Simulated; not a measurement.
Calculated with an electronic-structure code (gas phase, PBE0-D4/def2-TZVP geometries, no zero-point term in ΔE). CCSD(T)/CBS adds triple-zeta CCSD(T) − MP2 to the extrapolated MP2 energy (def2 sets, frozen cores). Functionals use def2-TZVPP. HSE06 is defined as in plane-wave codes. For Ge outer-core shells are correlated without core-valence functions, which leaves a few kJ/mol of doubt a bond. Scalar relativity is left out up to krypton. Each species was taken in one conformer, which may not be the lowest.

Consider the redistribution: `C=[CH][Ge]([F])([F])[F]` + `O=C=NBCl` → `O=C=[N][Ge]([F])([F])[F]` + `C=CBCl`.

CCSD(T)/CBS gives +48.7 kJ/mol.

Q: Another level gave +57.4 kJ/mol. Which?
A. HSE06/def2-TZVPP
B. PBE/def2-TZVPP
C. HF/def2-TZVPP
D. CCSD/def2-TZVPP

A: B. PBE 57.4, CCSD/def2-TZVPP 42.1, HSE06 51.1, HF/def2-TZVPP 34.0 kJ/mol.

Largest T1 diagnostic among the species: 0.016.

From BLYP to BHLYP (50 % exact exchange), in def2-TZVPP and without D4, ΔE moves by −11.5 kJ/mol. In def2-TZVPP, CCSD(T) changes the Hartree–Fock value by +9.2 kJ/mol (the triples alone add +1.1 kJ/mol) and MP2 changes it by +9.7 kJ/mol.

CCSD(T)/CBS has its own doubt, a few kJ/mol and more with outer-core shells, so smaller differences from it don't rank the levels.

Wall times of runs on species here (6 to 9 atoms): PBE0-D4/def2-TZVPP single point (4 runs), 1.3 to 2.4 s each; CCSD(T)/def2-TZVPP single point (4 runs), 18 s to 3 min each. They ran on 2 to 4 threads of Intel Xeon Platinum 8488C (where recorded). Some hosts were shared with other jobs. The program was a development build.
